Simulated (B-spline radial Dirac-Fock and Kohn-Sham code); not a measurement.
# Photoelectron lines of Lr⁷⁺ at 11500 eV

System: lawrencium as Lr⁷⁺ in the configuration [Rn] 5f10.

Input of the calculation (task.json; shells as n, l, electrons):

```json
{"items": [{
  "Z": 103,
  "q": 7,
  "cfg": [[1, 0, 2], [2, 0, 2], [2, 1, 6], [3, 0, 2], [3, 1, 6], [3, 2, 10], [4, 0, 2], [4, 1, 6], [4, 2, 10], [4, 3, 14], [5, 0, 2], [5, 1, 6], [5, 2, 10], [5, 3, 10], [6, 0, 2], [6, 1, 6]],
  "A": 266,
  "rrms": 5.9465,
  "do": ["binding", "quiet", "photo"],
  "hv": [21.22, 44.7, 200, 225.0, 256.0, 318.0, 1000, 1030.0, 4000, 5414.7, 8047.8, 8490.0, 11500.0, 17479.3, 37900.0, 150000]
}]}
```

Launch: `python xray_run.py task.json out`

The computed values come from a radial finite-basis atomic code: independent-particle photoionisation in a Dirac-Hartree-Slater potential with a Latter tail, all multipoles, thresholds from Dirac-Fock ΔSCF. The asymmetry parameter β is from the dipole term alone. Kinetic energies are from the vacuum level. Open shells are spread statistically over j, without multiplet splitting.

```tsv
subshell	electrons	binding (eV)	kinetic (eV)	σ (kb)	β
3s	2	8058.4	3441.6	4.47	1.59
3p1/2	2	7605.2	3894.8	6.88	1.49
3p3/2	4	5994.0	5506.0	14.6	1.57
3d3/2	4	5301.8	6198.2	12.7	1.31
3d5/2	6	5003.1	6496.9	15.7	1.26
4s	2	2308.2	9191.8	1.52	1.67
4p1/2	2	2095.8	9404.2	2.07	1.67
4p3/2	4	1648.8	9851.2	3.94	1.73
4d3/2	4	1317.8	10182.2	2.87	1.44
4d5/2	6	1239.8	10260.2	3.56	1.28
4f5/2	6	802.5	10697.5	0.649	0.90
4f7/2	8	781.2	10718.8	0.764	0.84
5s	2	640.5	10859.5	0.449	1.68
5p1/2	2	549.3	10950.7	0.575	1.70
5p3/2	4	431.5	11068.5	1.05	1.76
5d3/2	4	295.6	11204.4	0.654	1.46
5d5/2	6	277.8	11222.2	0.800	1.27
5f5/2	4.29	124.8	11375.2	0.0801	0.88
5f7/2	5.71	121.6	11378.4	0.0932	0.83
6s	2	180.7	11319.3	0.107	1.68
6p1/2	2	147.3	11352.7	0.124	1.71
6p3/2	4	122.0	11378.0	0.217	1.77
```

Branching ratios of the spin-orbit partners (statistical value in brackets): 3p 2.13 (2.00), 3d 1.24 (1.50), 4p 1.90 (2.00), 4d 1.24 (1.50), 4f 1.18 (1.33), 5p 1.82 (2.00), 5d 1.22 (1.50), 5f 1.16 (1.33), 6p 1.75 (2.00).
